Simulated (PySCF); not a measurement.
Isomers of C3H12ClNSi2, one GFN2-xTB conformer each. Single-point energies are computed at PBE0/pcSseg-1 (PySCF, gas phase, no added dispersion term), electronic only.

```tsv
SMILES	GFN2-xTB relative energy (kcal/mol)
CCN([SiH3])[Si@H](C)Cl	0.0
CCN[SiH2]C[SiH2]Cl	19.6
CN(C)[SiH2]C[SiH2]Cl	20.8
CN(C)C[Si@@H]([SiH3])Cl	43.6
CCC[Si@H](Cl)[SiH2]N	27.9
C[SiH2]N(C)[Si@H](C)Cl	8.0
CC(C)[Si@@H](Cl)[SiH2]N	27.4
CC(C)N[SiH2][SiH2]Cl	16.6
CC(C)[Si@H](N)[SiH2]Cl	27.0
```

Conformers: `[CH3:1][CH2:2][N:3]([SiH3:4])[Si@H:5]([CH3:6])[Cl:7]` with C1–C2–N3–Si4 89°, C2–N3–Si5–C6 106°; `[CH3:1][CH2:2][NH:3][SiH2:4][CH2:5][SiH2:6][Cl:7]` with C1–C2–N3–Si4 84°, C2–N3–Si4–C5 180°, N3–Si4–C5–Si6 -171°, Si4–C5–Si6–Cl7 -176°; `[CH3:1][N:2]([CH3:3])[SiH2:4][CH2:5][SiH2:6][Cl:7]` with C1–N2–Si4–C5 167°, N2–Si4–C5–Si6 -170°, Si4–C5–Si6–Cl7 66°; `[CH3:1][N:2]([CH3:3])[CH2:4][Si@@H:5]([SiH3:6])[Cl:7]` with C1–N2–C4–Si5 -163°, N2–C4–Si5–Si6 36°; `[CH3:1][CH2:2][CH2:3][Si@H:4]([Cl:5])[SiH2:6][NH2:7]` with C1–C2–C3–Si4 -60°, C2–C3–Si4–Cl5 -151°, C3–Si4–Si6–N7 88°, Si4–Si6–N7–H 40° and -179°; `[CH3:1][SiH2:2][N:3]([CH3:4])[Si@H:5]([CH3:6])[Cl:7]` with C1–Si2–N3–C4 -179°, Si2–N3–Si5–C6 -178°; `[CH3:1][CH:2]([CH3:3])[Si@@H:4]([Cl:5])[SiH2:6][NH2:7]` with C1–C2–Si4–Cl5 175°, C2–Si4–Si6–N7 -67°, Si4–Si6–N7–H 177° and -43°; `[CH3:1][CH:2]([CH3:3])[NH:4][SiH2:5][SiH2:6][Cl:7]` with C1–C2–N4–Si5 85°, C2–N4–Si5–Si6 49°, N4–Si5–Si6–Cl7 -89°; `[CH3:1][CH:2]([CH3:3])[Si@H:4]([NH2:5])[SiH2:6][Cl:7]` with C1–C2–Si4–N5 172°, C2–Si4–N5–H -168° and 51°, C2–Si4–Si6–Cl7 165°.

What does PBE0/pcSseg-1 give for the same structures?

```csv
SMILES,PBE0/pcSseg-1 E (Eh),PBE0/pcSseg-1 (kcal/mol),GFN2-xTB (kcal/mol),point group
C[SiH2]N(C)[Si@H](C)Cl,-1214.91687,0.0,8.0,C1
CCN([SiH3])[Si@H](C)Cl,-1214.90048,10.3,0.0,C1
CC(C)[Si@@H](Cl)[SiH2]N,-1214.88711,18.7,27.4,C1
CCC[Si@H](Cl)[SiH2]N,-1214.88645,19.1,27.9,C1
CC(C)[Si@H](N)[SiH2]Cl,-1214.88460,20.2,27.0,C1
CCN[SiH2]C[SiH2]Cl,-1214.88325,21.1,19.6,C1
CN(C)[SiH2]C[SiH2]Cl,-1214.87072,29.0,20.8,C1
CC(C)N[SiH2][SiH2]Cl,-1214.86770,30.9,16.6,C1
CN(C)C[Si@@H]([SiH3])Cl,-1214.83470,51.6,43.6,C1
```

GFN2-xTB puts CCN([SiH3])[Si@H](C)Cl lowest instead; measured from each level's own lowest isomer, the values differ by up to 14.3 kcal/mol (CC(C)N[SiH2][SiH2]Cl: 16.6 against 30.9). As drawn, the highest has an Si–Si bond, which the lowest lacks. Neighbours under 2.5 kcal/mol apart (CC(C)[Si@@H](Cl)[SiH2]N and CCC[Si@H](Cl)[SiH2]N; CCC[Si@H](Cl)[SiH2]N and CC(C)[Si@H](N)[SiH2]Cl; CC(C)[Si@H](N)[SiH2]Cl and CCN[SiH2]C[SiH2]Cl; CN(C)[SiH2]C[SiH2]Cl and CC(C)N[SiH2][SiH2]Cl) can change places with a better method, another conformer or zero-point energy.

Which frontier levels, dipoles and rotational constants go with these structures?

```tsv
SMILES	HOMO (eV, PBE0/pcSseg-1)	LUMO (eV)	dipole (D)	A, B, C (MHz)
C[SiH2]N(C)[Si@H](C)Cl	-6.98	0.87	1.81	1755, 1117, 799.8
CCN([SiH3])[Si@H](C)Cl	-6.94	0.48	1.50	1854, 1040, 836.9
CC(C)[Si@@H](Cl)[SiH2]N	-7.37	-0.52	1.59	1330, 1197, 846.9
CCC[Si@H](Cl)[SiH2]N	-7.30	-0.64	1.49	1517, 1017, 677.0
CC(C)[Si@H](N)[SiH2]Cl	-7.32	-0.55	2.36	2836, 702.4, 590.7
CCN[SiH2]C[SiH2]Cl	-6.85	0.15	2.65	6077, 402.2, 394.3
CN(C)[SiH2]C[SiH2]Cl	-6.37	0.54	2.57	3248, 577.2, 526.3
CC(C)N[SiH2][SiH2]Cl	-6.84	-0.47	2.16	1894, 792.7, 682.3
CN(C)C[Si@@H]([SiH3])Cl	-6.52	-0.32	2.47	1820, 860.9, 680.1
```

Run times: 9 timed runs behind this (PBE0/pcSseg-1 NMR shielding; inputs of 19 atoms) needed 35 to 65 s of wall time each (median 36 s), on one thread of Arm Neoverse N1 or Arm Neoverse V2. The hosts were shared with other jobs.
